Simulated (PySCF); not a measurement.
PySCF input for CF, SMILES [C]F (connectivity only; charge and spin as stated), neutral, multiplicity 2, ωB97X/def2-TZVPD. Geometry: PBE0-D3(BJ)/def2-TZVPD.

```python
import numpy as np
from pyscf import gto, scf, dft, lo
from pyscf.data import radii
from pyscf.prop.polarizability import uks as pol

mol = gto.M(
    atom='''
    C     0.00000000    0.00000000   -0.76121711
    F     0.00000000    0.00000000    0.50747807
    ''',
    basis='def2-TZVPD',
    charge=0,
    spin=1,
    max_memory=1600,
    verbose=4,
)
mf = dft.UKS(mol, xc='wb97x').density_fit(auxbasis='def2-universal-jkfit')
mf.grids.level = 3
mf.conv_tol = 1e-10
mf.max_cycle = 100
mf.kernel()
fine, coarse = mf.grids, dft.Grids(mol).set(level=1).build(with_non0tab=True)
for _ in range(3):  # follow internal instabilities
    mf.grids = coarse
    mo, _, stable, _ = mf.stability(return_status=True, nroots=4)
    mf.grids = fine
    if stable:
        break
    mf.kernel(mf.make_rdm1(mo, mf.mo_occ))
mf.analyze()

# [left out here: the lines that compute and print the populations, bond orders and multipoles]
```

Output:

```
[...]
MO #4   energy= -0.82031350576268  | -0.797455458071521 occ= 1 | 1
MO #5   energy= -0.674184134541827 | -0.65680555351875  occ= 1 | 1
MO #6   energy= -0.660533316426344 | -0.639236980080184 occ= 1 | 1
MO #7   energy= -0.530189823801887 | -0.488524188011016 occ= 1 | 1
MO #8   energy= -0.320690411102905 | 0.00997375773837561 occ= 1 | 0
MO #9   energy= -0.00748073618331802 | 0.0428034528140948 occ= 0 | 0
MO #10  energy= 0.0863998262822925 | 0.0907910129005671 occ= 0 | 0
MO #11  energy= 0.134762854576172  | 0.141381064472717  occ= 0 | 0
MO #12  energy= 0.145445630896155  | 0.150196072100144  occ= 0 | 0
MO #13  energy= 0.146856083358808  | 0.159358772752392  occ= 0 | 0
MO #14  energy= 0.198303780103505  | 0.200477598800795  occ= 0 | 0
MO #15  energy= 0.277544065671474  | 0.27717580401532   occ= 0 | 0
MO #16  energy= 0.277609188575738  | 0.277908129737437  occ= 0 | 0
MO #17  energy= 0.311596856816844  | 0.318327017921027  occ= 0 | 0
MO #18  energy= 0.315757893286932  | 0.324375683482433  occ= 0 | 0
MO #19  energy= 0.367415894798841  | 0.370306802201036  occ= 0 | 0
MO #20  energy= 0.3843718025462    | 0.398922506691083  occ= 0 | 0
MO #21  energy= 0.427099138665698  | 0.430545638948719  occ= 0 | 0
MO #22  energy= 0.428831045116084  | 0.43784444572991   occ= 0 | 0
MO #23  energy= 0.459220166721586  | 0.46453033573157   occ= 0 | 0
MO #24  energy= 0.494192201809788  | 0.498641456344078  occ= 0 | 0
MO #25  energy= 0.626789021028699  | 0.627851308876617  occ= 0 | 0
MO #26  energy= 0.627155888838511  | 0.627868229494453  occ= 0 | 0
MO #27  energy= 0.67072775979168   | 0.671471319011868  occ= 0 | 0
MO #28  energy= 0.671087200644988  | 0.675246121853494  occ= 0 | 0
MO #29  energy= 0.814534275687091  | 0.816568001394028  occ= 0 | 0
MO #30  energy= 0.932106144344626  | 0.935759832686018  occ= 0 | 0
MO #31  energy= 0.933417009614244  | 0.952654425727204  occ= 0 | 0
MO #32  energy= 0.933530875888199  | 0.961592534604611  occ= 0 | 0
MO #33  energy= 0.935157573097765  | 0.9618981387762    occ= 0 | 0
MO #34  energy= 1.0459156292034    | 1.04778183152997   occ= 0 | 0
MO #35  energy= 1.15160561937467   | 1.15639601432158   occ= 0 | 0
MO #36  energy= 1.15408365760503   | 1.15928891235718   occ= 0 | 0
MO #37  energy= 1.15451175403458   | 1.17807335923292   occ= 0 | 0
MO #38  energy= 1.31152220549369   | 1.31824520459754   occ= 0 | 0
MO #39  energy= 1.57253174649459   | 1.59645590185194   occ= 0 | 0
MO #40  energy= 1.63503533756515   | 1.66980744956498   occ= 0 | 0
MO #41  energy= 1.64832858565938   | 1.69939524405826   occ= 0 | 0
MO #42  energy= 2.23427635192112   | 2.24177443019899   occ= 0 | 0
MO #43  energy= 2.23456540978646   | 2.24193068996953   occ= 0 | 0
MO #44  energy= 2.26825151508743   | 2.27138256343948   occ= 0 | 0
MO #45  energy= 2.27323096643435   | 2.29036605191768   occ= 0 | 0
MO #46  energy= 2.3068638182909    | 2.32490567016879   occ= 0 | 0
MO #47  energy= 2.73005230228894   | 2.74421299301786   occ= 0 | 0
MO #48  energy= 2.7362707048403    | 2.7897107526422    occ= 0 | 0
MO #49  energy= 2.73689808784571   | 2.78991804432974   occ= 0 | 0
MO #50  energy= 2.89975620785304   | 2.93598875173064   occ= 0 | 0
MO #51  energy= 2.90232668893504   | 2.93657601155514   occ= 0 | 0
MO #52  energy= 3.12447392733234   | 3.17259897401225   occ= 0 | 0
MO #53  energy= 3.13698449648619   | 3.19048333877628   occ= 0 | 0
MO #54  energy= 3.16066049336643   | 3.19330020606811   occ= 0 | 0
MO #55  energy= 3.1631778269637    | 3.19542977720797   occ= 0 | 0
MO #56  energy= 3.22333739619922   | 3.243702087043     occ= 0 | 0
MO #57  energy= 3.36264358789426   | 3.37457516842604   occ= 0 | 0
MO #58  energy= 3.36556644854631   | 3.4063638755325    occ= 0 | 0
MO #59  energy= 3.78031763129214   | 3.79719908400639   occ= 0 | 0
MO #60  energy= 3.90213504669601   | 3.90836372120513   occ= 0 | 0
MO #61  energy= 3.9048370342645    | 3.93375487484758   occ= 0 | 0
MO #62  energy= 4.09304247730855   | 4.10134973438497   occ= 0 | 0
MO #63  energy= 5.28558968533449   | 5.29718679856183   occ= 0 | 0
MO #64  energy= 6.87804454955997   | 6.88537933333969   occ= 0 | 0
MO #65  energy= 6.87804828326868   | 6.88538046699033   occ= 0 | 0
MO #66  energy= 7.01872632154804   | 7.02378689707303   occ= 0 | 0
MO #67  energy= 7.01887429328918   | 7.02381229026567   occ= 0 | 0
MO #68  energy= 7.39418194976734   | 7.39534433922814   occ= 0 | 0
MO #69  energy= 7.39893144544905   | 7.40926072749809   occ= 0 | 0
MO #70  energy= 7.52713978494966   | 7.5335337247067    occ= 0 | 0
MO #71  energy= 8.47194356018928   | 8.48476533657479   occ= 0 | 0
MO #72  energy= 8.47218574339953   | 8.48480257891406   occ= 0 | 0
MO #73  energy= 8.82138110193672   | 8.82346059099998   occ= 0 | 0
MO #74  energy= 8.82357264394827   | 8.83714248698621   occ= 0 | 0
MO #75  energy= 9.25356173540927   | 9.25927817877607   occ= 0 | 0
MO #76  energy= 22.0105049306373   | 22.0346488259159   occ= 0 | 0
MO #77  energy= 57.0704413429436   | 57.0736702070687   occ= 0 | 0

To work with the spin densities directly, `use mulliken_meta_spin()` only printing them here.

 ** Mulliken spin pop alpha/beta on meta-lowdin orthogonal AOs **
 ** Mulliken Spin Density (per AO)  **
spin_pop of  0 C 1s       -0.00002
spin_pop of  0 C 2s        0.01942
spin_pop of  0 C 3s       -0.00272
spin_pop of  0 C 4s        0.00003
spin_pop of  0 C 5s       -0.00000
spin_pop of  0 C 6s       -0.00001
spin_pop of  0 C 2px       0.07525
spin_pop of  0 C 2py       0.83817
spin_pop of  0 C 2pz      -0.00789
spin_pop of  0 C 3px       0.00056
spin_pop of  0 C 3py       0.00342
spin_pop of  0 C 3pz       0.00052
spin_pop of  0 C 4px       0.00003
spin_pop of  0 C 4py       0.00031
spin_pop of  0 C 4pz      -0.00001
spin_pop of  0 C 3dxy     -0.00006
spin_pop of  0 C 3dyz     -0.00027
spin_pop of  0 C 3dz^2     0.00067
spin_pop of  0 C 3dxz      0.00005
spin_pop of  0 C 3dx2-y2   -0.00017
spin_pop of  0 C 4dxy     -0.00000
spin_pop of  0 C 4dyz      0.00064
spin_pop of  0 C 4dz^2    -0.00004
spin_pop of  0 C 4dxz      0.00006
spin_pop of  0 C 4dx2-y2   -0.00000
spin_pop of  0 C 5dxy     -0.00000
spin_pop of  0 C 5dyz      0.00049
spin_pop of  0 C 5dz^2     0.00000
spin_pop of  0 C 5dxz      0.00004
spin_pop of  0 C 5dx2-y2   -0.00000
spin_pop of  0 C 4f-3     -0.00001
spin_pop of  0 C 4f-2     -0.00000
spin_pop of  0 C 4f-1     -0.00005
spin_pop of  0 C 4f+0     -0.00005
spin_pop of  0 C 4f+1     -0.00002
spin_pop of  0 C 4f+2     -0.00001
spin_pop of  0 C 4f+3     -0.00001
spin_pop of  1 F 1s       -0.00000
spin_pop of  1 F 2s        0.00184
spin_pop of  1 F 3s       -0.00001
spin_pop of  1 F 4s       -0.00015
spin_pop of  1 F 5s       -0.00026
spin_pop of  1 F 6s       -0.00018
spin_pop of  1 F 2px      -0.00315
spin_pop of  1 F 2py       0.08164
spin_pop of  1 F 2pz      -0.01073
spin_pop of  1 F 3px       0.00016
spin_pop of  1 F 3py       0.00090
spin_pop of  1 F 3pz       0.00003
spin_pop of  1 F 4px       0.00005
spin_pop of  1 F 4py       0.00063
spin_pop of  1 F 4pz      -0.00012
spin_pop of  1 F 5px       0.00003
spin_pop of  1 F 5py       0.00042
spin_pop of  1 F 5pz      -0.00012
spin_pop of  1 F 3dxy     -0.00000
spin_pop of  1 F 3dyz      0.00014
spin_pop of  1 F 3dz^2     0.00004
spin_pop of  1 F 3dxz      0.00001
spin_pop of  1 F 3dx2-y2   -0.00001
spin_pop of  1 F 4dxy     -0.00000
spin_pop of  1 F 4dyz      0.00014
spin_pop of  1 F 4dz^2     0.00003
spin_pop of  1 F 4dxz      0.00001
spin_pop of  1 F 4dx2-y2   -0.00000
spin_pop of  1 F 5dxy     -0.00000
spin_pop of  1 F 5dyz      0.00031
spin_pop of  1 F 5dz^2     0.00000
spin_pop of  1 F 5dxz      0.00003
spin_pop of  1 F 5dx2-y2   -0.00000
spin_pop of  1 F 4f-3     -0.00000
spin_pop of  1 F 4f-2     -0.00000
spin_pop of  1 F 4f-1     -0.00000
spin_pop of  1 F 4f+0     -0.00000
spin_pop of  1 F 4f+1     -0.00000
spin_pop of  1 F 4f+2     -0.00000
spin_pop of  1 F 4f+3     -0.00000
 ** Mulliken Spin Density (per atom)  **
spin density of  0 C =      0.92832
spin density of  1 F =      0.07168
 ** Mulliken pop alpha/beta on meta-lowdin orthogonal AOs **
 ** Mulliken pop       alpha | beta **
pop of  0 C 1s        0.99995 | 0.99997
pop of  0 C 2s        0.89353 | 0.87412
pop of  0 C 3s        0.00789 | 0.01061
pop of  0 C 4s        0.00027 | 0.00025
pop of  0 C 5s        0.00010 | 0.00010
pop of  0 C 6s        0.00000 | 0.00001
pop of  0 C 2px       0.17819 | 0.10294
pop of  0 C 2py       0.93050 | 0.09233
pop of  0 C 2pz       0.38359 | 0.39148
pop of  0 C 3px       0.00164 | 0.00108
pop of  0 C 3py       0.00425 | 0.00083
pop of  0 C 3pz       0.00442 | 0.00390
pop of  0 C 4px       0.00009 | 0.00006
pop of  0 C 4py       0.00034 | 0.00003
pop of  0 C 4pz       0.00099 | 0.00100
pop of  0 C 3dxy      0.00004 | 0.00010
pop of  0 C 3dyz      0.00141 | 0.00168
pop of  0 C 3dz^2     0.00337 | 0.00270
pop of  0 C 3dxz      0.00184 | 0.00179
pop of  0 C 3dx2-y2    0.00011 | 0.00028
pop of  0 C 4dxy      0.00000 | 0.00000
pop of  0 C 4dyz      0.00070 | 0.00006
pop of  0 C 4dz^2     0.00004 | 0.00008
pop of  0 C 4dxz      0.00013 | 0.00007
pop of  0 C 4dx2-y2    0.00000 | 0.00000
pop of  0 C 5dxy      0.00000 | 0.00000
pop of  0 C 5dyz      0.00059 | 0.00010
pop of  0 C 5dz^2     0.00017 | 0.00017
pop of  0 C 5dxz      0.00016 | 0.00012
pop of  0 C 5dx2-y2    0.00000 | 0.00000
pop of  0 C 4f-3      0.00000 | 0.00001
pop of  0 C 4f-2      0.00000 | 0.00001
pop of  0 C 4f-1      0.00011 | 0.00016
pop of  0 C 4f+0      0.00020 | 0.00025
pop of  0 C 4f+1      0.00013 | 0.00015
pop of  0 C 4f+2      0.00000 | 0.00001
pop of  0 C 4f+3      0.00000 | 0.00001
pop of  1 F 1s        0.99998 | 0.99999
pop of  1 F 2s        0.89727 | 0.89544
pop of  1 F 3s        0.00249 | 0.00250
pop of  1 F 4s        0.00121 | 0.00137
pop of  1 F 5s        0.00044 | 0.00070
pop of  1 F 6s        0.00012 | 0.00030
pop of  1 F 2px       0.88854 | 0.89169
pop of  1 F 2py       0.98455 | 0.90291
pop of  1 F 2pz       0.79657 | 0.80730
pop of  1 F 3px       0.00049 | 0.00032
pop of  1 F 3py       0.00112 | 0.00022
pop of  1 F 3pz       0.00093 | 0.00090
pop of  1 F 4px       0.00039 | 0.00034
pop of  1 F 4py       0.00095 | 0.00032
pop of  1 F 4pz       0.00063 | 0.00075
pop of  1 F 5px       0.00015 | 0.00011
pop of  1 F 5py       0.00054 | 0.00012
pop of  1 F 5pz       0.00008 | 0.00021
pop of  1 F 3dxy      0.00000 | 0.00000
pop of  1 F 3dyz      0.00120 | 0.00106
pop of  1 F 3dz^2     0.00403 | 0.00399
pop of  1 F 3dxz      0.00114 | 0.00114
pop of  1 F 3dx2-y2    0.00000 | 0.00001
pop of  1 F 4dxy      0.00000 | 0.00000
pop of  1 F 4dyz      0.00023 | 0.00008
pop of  1 F 4dz^2     0.00120 | 0.00117
pop of  1 F 4dxz      0.00011 | 0.00010
pop of  1 F 4dx2-y2    0.00000 | 0.00000
pop of  1 F 5dxy      0.00000 | 0.00000
pop of  1 F 5dyz      0.00034 | 0.00003
pop of  1 F 5dz^2     0.00011 | 0.00011
pop of  1 F 5dxz      0.00006 | 0.00003
pop of  1 F 5dx2-y2    0.00000 | 0.00000
pop of  1 F 4f-3      0.00000 | 0.00000
pop of  1 F 4f-2      0.00000 | 0.00000
pop of  1 F 4f-1      0.00006 | 0.00006
pop of  1 F 4f+0      0.00022 | 0.00023
pop of  1 F 4f+1      0.00006 | 0.00006
pop of  1 F 4f+2      0.00000 | 0.00000
pop of  1 F 4f+3      0.00000 | 0.00000
In total             8.00000 | 7.00000
 [note: PySCF takes these on meta-Lowdin orbitals]
 ** Mulliken atomic charges   ( Nelec_alpha | Nelec_beta ) **
charge of  0C =      0.09874  (     3.41479      2.48647 )
charge of  1F =     -0.09874  (     4.58521      4.51353 )
Dipole moment(X, Y, Z, Debye):  0.00000,  0.00000,  0.80191
Mulliken charges [ 0.0228 -0.0228] spin [0.9345 0.0655]
lowdin charges [ 0.0544 -0.0544] spin [0.8039 0.1961]
meta_lowdin charges [ 0.0987 -0.0987] spin [0.9283 0.0717]
bond order C1-F2: Mayer 1.140, Wiberg (Lowdin) 3.047
dipole / D [0.     0.     0.8019] traceless quadrupole (Buckingham) / D A [[ 1.9977  0.6761 -0.    ]
 [ 0.6761 -0.2199  0.    ]
 [-0.      0.     -1.7778]]
ESP charges [-0.1178  0.1178]
Isotropic polarizability 14.1840785815
Polarizability anisotropy 1.92761654114
```

The calculation finished and met its thresholds. CF has a ²Π ground state, and this determinant puts the odd electron in one of the two π* orbitals, at an arbitrary angle about the bond. The density is therefore not axially symmetric, and the xx, yy and xy elements of the quadrupole depend on that angle. The printed polarizability anisotropy uses only the diagonal elements of the tensor and leaves out αxy = −0.449 bohr³, so it is below the rotation-invariant value; the isotropic polarizability is unaffected.
